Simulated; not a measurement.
`CBC(C)N` and `CBC(N)C#N` differ in one atom or group.

PBE0-D4/def2-TZVP geometries, multiplicity 1. Each molecule was computed in one conformer, which needn't be the lowest.

```tsv
property	`CBC(C)N`
HOMO energy (ωB97M-V/def2-TZVPP) / eV	-9.14
HOMO–LUMO gap (PBE/def2-TZVPP) / eV	3.56
HOMO–LUMO gap (B3LYP/def2-TZVPP) / eV	5.55
LUMO energy (ωB97M-V/def2-TZVPP) / eV	1.18
size of the dipole moment (PBE/def2-TZVPP) / D	1.24
LUMO energy (B3LYP/def2-TZVPP) / eV	-0.96
```

What does the change do to each property? (An estimate is asked.)

Computed: 
```json
{"property": "HOMO energy (ωB97M-V/def2-TZVPP) / eV", "`CBC(N)C#N`": "-10.00", "shift": "-0.86"}
{"property": "HOMO–LUMO gap (PBE/def2-TZVPP) / eV", "`CBC(N)C#N`": "3.63", "shift": "0.07"}
{"property": "HOMO–LUMO gap (B3LYP/def2-TZVPP) / eV", "`CBC(N)C#N`": "5.69", "shift": "0.14"}
{"property": "LUMO energy (ωB97M-V/def2-TZVPP) / eV", "`CBC(N)C#N`": "0.53", "shift": "-0.65"}
{"property": "size of the dipole moment (PBE/def2-TZVPP) / D", "`CBC(N)C#N`": "4.25", "shift": "3.01"}
{"property": "LUMO energy (B3LYP/def2-TZVPP) / eV", "`CBC(N)C#N`": "-1.67", "shift": "-0.71"}
```

With PBE0 the HOMO falls by 0.87 eV and the LUMO falls by 0.72 eV, so the gap widens by about 0.15 eV. PBE moves the HOMO by -0.81 eV and ωB97M-V by -0.86 eV. Dipoles are sizes alone; their direction can turn.

B3LYP here is the variant with VWN-RPA as its local correlation; programs differ in this.

Positive LUMOs are unbound, so they and the gaps depend on the basis.

Wall times of runs on species here (13 to 15 atoms): PBE0-D4/def2-TZVPP single point (2 runs), 2.8 to 3.4 s each; wB97M-V/def2-TZVPP single point (2 runs), 11 to 14 s each; PBE0-D4/def2-TZVP relaxation (2 runs), 35 to 53 s each. They ran on 4 threads of Arm Neoverse V1 or Arm Neoverse V2. The hosts were shared with other jobs. The program was a development build.
